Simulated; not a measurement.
Input (CCSD(T)/def2-SVPD):

Input:
```yaml
crystal:
  periodic: [false, false, false]
  atoms:
    - {symbol: Ta, position_ang: [0.08181399, -0.11521912, 0.10963422]}
    - {symbol: O, position_ang: [1.06644190, 0.21311962, -1.26050969]}
    - {symbol: F, position_ang: [-1.61155074, 0.74511541, 0.23119774]}
basis:
  gaussian:
    orbitals: def2-SVPD
total_charge: -1
magnetization: {spin_polarized: true, initial_magnetization: 1}
correlation: {method: ccsd_t, electrons: outside_noble_gas}
```

Output:

```
Functional definition: HF
integrals: 0.11 GiB planned
762 factors; integrals over basis functions are off by at most 4.4e-4 eV
mean field: 0.24 GiB planned
mean field evaluation 1: about -6269.5896 eV, gradient 3.0e1 eV
mean field evaluation 2: about -6269.7435 eV, gradient 3.0e1 eV
mean field evaluation 4: about -6275.3375 eV, gradient 4.7e0 eV
mean field evaluation 8: about -6275.7765 eV, gradient 8.4e-1 eV
mean field evaluation 16: about -6275.8506 eV, gradient 1.6e-1 eV
mean field evaluation 32: about -6275.9957 eV, gradient 1.0e-3 eV
mean field evaluation 64: about -6275.9994 eV, gradient 2.5e-6 eV
mean field evaluation 96: about -6275.8553 eV, gradient 7.7e-2 eV
mean field evaluation 128: about -6275.9099 eV, gradient 4.9e-1 eV
mean field evaluation 160: about -6275.9642 eV, gradient 1.1e0 eV
mean field evaluation 192: about -6275.9957 eV, gradient 1.6e-5 eV
mean field evaluation 224: about -6271.0738 eV, gradient 1.2e1 eV
mean field evaluation 256: about -6275.9988 eV, gradient 1.2e-1 eV
mean field evaluation 288: about -6275.9991 eV, gradient 4.7e-2 eV
mean field evaluation 320: about -6275.5215 eV, gradient 3.2e0 eV
mean field evaluation 352: about -6275.9253 eV, gradient 8.7e-1 eV
mean field evaluation 384: about -6275.9394 eV, gradient 6.1e-2 eV
mean field evaluation 416: about -6275.9957 eV, gradient 1.2e-5 eV
mean field evaluation 448: about -6272.9637 eV, gradient 9.1e0 eV
mean field evaluation 480: about -6275.9229 eV, gradient 8.1e-2 eV
mean field evaluation 512: about -6275.9199 eV, gradient 2.0e-1 eV
mean field evaluation 544: about -6275.9239 eV, gradient 3.8e-2 eV
mean field evaluation 576: about -6275.8944 eV, gradient 3.8e-1 eV
mean field evaluation 608: about -6273.1784 eV, gradient 6.3e0 eV
mean field evaluation 640: about -6275.9404 eV, gradient 8.3e-2 eV
mean field evaluation 672: about -6275.9312 eV, gradient 3.1e-2 eV
mean field evaluation 704: about -6275.9405 eV, gradient 1.7e-4 eV
mean field evaluation 736: about -6275.9239 eV, gradient 2.0e-3 eV
mean field evaluation 768: about -6274.2475 eV, gradient 2.2e-2 eV
mean field evaluation 800: about -6275.9239 eV, gradient 2.3e-4 eV
mean field evaluation 832: about -6275.6701 eV, gradient 9.7e-1 eV
mean field evaluation 864: about -6273.9304 eV, gradient 1.1e0 eV
mean field evaluation 896: about -6273.8464 eV, gradient 1.8e0 eV
mean field evaluation 928: about -6273.3991 eV, gradient 1.0e0 eV
mean field evaluation 960: about -6273.3902 eV, gradient 5.2e0 eV
mean field evaluation 992: about -6273.9044 eV, gradient 4.5e0 eV
mean field evaluation 1024: about -6272.4124 eV, gradient 3.1e0 eV
mean field evaluation 1056: about -6266.2310 eV, gradient 3.0e1 eV
mean field evaluation 1088: about -6275.7772 eV, gradient 1.8e-2 eV
mean field evaluation 1120: about -6275.8495 eV, gradient 3.3e-1 eV
mean field evaluation 1152: about -6273.4639 eV, gradient 6.5e0 eV
mean field evaluation 1184: about -6274.7192 eV, gradient 1.4e-1 eV
mean field evaluation 1216: about -6274.9537 eV, gradient 7.2e-3 eV
mean field evaluation 1248: about -6274.1906 eV, gradient 1.6e-1 eV
mean field evaluation 1280: about -6273.3047 eV, gradient 5.4e-1 eV
mean field evaluation 1312: about -6270.7319 eV, gradient 1.4e1 eV
mean field evaluation 1344: about -6273.0317 eV, gradient 2.5e-4 eV
mean field evaluation 1376: about -6270.8710 eV, gradient 8.3e-1 eV
mean field evaluation 1408: about -6275.9957 eV, gradient 7.3e-6 eV
mean field evaluation 1440: about -6275.7292 eV, gradient 7.2e-1 eV
mean field evaluation 1472: about -6275.0650 eV, gradient 3.3e0 eV
mean field evaluation 1504: about -6275.8741 eV, gradient 6.8e-1 eV
mean field evaluation 1536: about -6275.5342 eV, gradient 1.6e0 eV
mean field evaluation 1568: about -6275.9405 eV, gradient 1.4e-4 eV
mean field evaluation 1600: about -6275.7738 eV, gradient 8.1e-1 eV
mean field evaluation 1632: about -6275.9236 eV, gradient 2.1e-1 eV
mean field evaluation 1664: about -6274.5649 eV, gradient 4.4e-3 eV
mean field evaluation 1696: about -6274.0368 eV, gradient 3.5e-1 eV
mean field evaluation 1728: about -6274.2016 eV, gradient 5.3e-1 eV
mean field evaluation 1760: about -6275.2119 eV, gradient 1.5e0 eV
mean field evaluation 1792: about -6272.2390 eV, gradient 6.7e0 eV
mean field evaluation 1824: about -6273.7486 eV, gradient 1.3e1 eV
mean field evaluation 1856: about -6275.9957 eV, gradient 7.3e-6 eV
mean field -6275.99938085 eV, -230.6387232211 hartree, gradient 1.3e-7 eV, S^2 1.303417; 34 other end points of the search recorded, 0 dependent functions left out
determinant -6275.99938085 eV, -230.6387232211 hartree, with singles and doubles -6290.27341358 eV, -231.1632842485 hartree
determinant -6275.99569926 eV, -230.6385879252 hartree, with singles and doubles -6290.28307710 eV, -231.1636393764 hartree
determinant -6275.94054588 eV, -230.6365610759 hartree, with singles and doubles -6290.29488066 eV, -231.1640731491 hartree
determinant -6275.92389107 eV, -230.6359490228 hartree, with singles and doubles -6290.23671002 eV, -231.1619354175 hartree
determinant -6275.85375149 eV, -230.6333714410 hartree, with singles and doubles -6290.39091519 eV, -231.1676023530 hartree
determinant -6275.77729840 eV, -230.6305618417 hartree, with singles and doubles -6290.32989065 eV, -231.1653597426 hartree
determinant -6274.95367591 eV, -230.6002942732 hartree, with singles and doubles -6289.08290865 eV, -231.1195339994 hartree
determinant -6274.72145432 eV, -230.5917602873 hartree, with singles and doubles -6288.69143065 eV, -231.1051474482 hartree
determinant -6274.56487183 eV, -230.5860059868 hartree, with singles and doubles -6288.76810400 eV, -231.1079651419 hartree
determinant -6274.24752753 eV, -230.5743437990 hartree, with singles and doubles -6288.39437023 eV, -231.0942306790 hartree
determinant -6274.19279159 eV, -230.5723322903 hartree, with singles and doubles -6288.86997714 eV, -231.1117089106 hartree
determinant -6273.95884253 eV, -230.5637348209 hartree, with singles and doubles -6288.68906933 eV, -231.1050606712 hartree
determinant -6273.39938131 eV, -230.5431750004 hartree, with singles and doubles -6287.57552920 eV, -231.0641388263 hartree
determinant -6273.39069518 eV, -230.5428557907 hartree, with singles and doubles -6287.86568178 eV, -231.0748017371 hartree
determinant -6273.03168878 eV, -230.5296625489 hartree, with singles and doubles -6287.54868942 eV, -231.0631524825 hartree
determinant -6275.99938085 eV, -230.6387232211 hartree, with singles and doubles -6290.35106390 eV, -231.1661378453 hartree
determinant -6275.99569926 eV, -230.6385879252 hartree, with singles and doubles -6290.35850526 eV, -231.1664113103 hartree
determinant -6275.94054588 eV, -230.6365610759 hartree, with singles and doubles -6290.36488395 eV, -231.1666457227 hartree
determinant -6275.92389107 eV, -230.6359490228 hartree, with singles and doubles -6290.31517066 eV, -231.1648187931 hartree
determinant -6275.85375149 eV, -230.6333714410 hartree, with singles and doubles -6290.39874852 eV, -231.1678902226 hartree
determinant -6275.77729840 eV, -230.6305618417 hartree, with singles and doubles -6290.33646798 eV, -231.1656014550 hartree
mean field evaluation 1888: about -6275.8537 eV, gradient 1.3e-2 eV
6 core orbitals not correlated
reference -6275.85375149 eV, -230.6333714410 hartree; 10, 9 occupied and 65, 66 virtual orbitals, 762 factors
second order -14.71658447 eV of doubles, -0.00000000 eV of singles
coupled cluster: 0.38 GiB planned
cycle   1  -14.54500311 eV  change   -6.1e-6 eV  update   3.5e-6
perturbative correction -0.66417300 eV, -0.0244079077 hartree
Total energy: -6291.06292761 eV, -231.1922983540 hartree
```
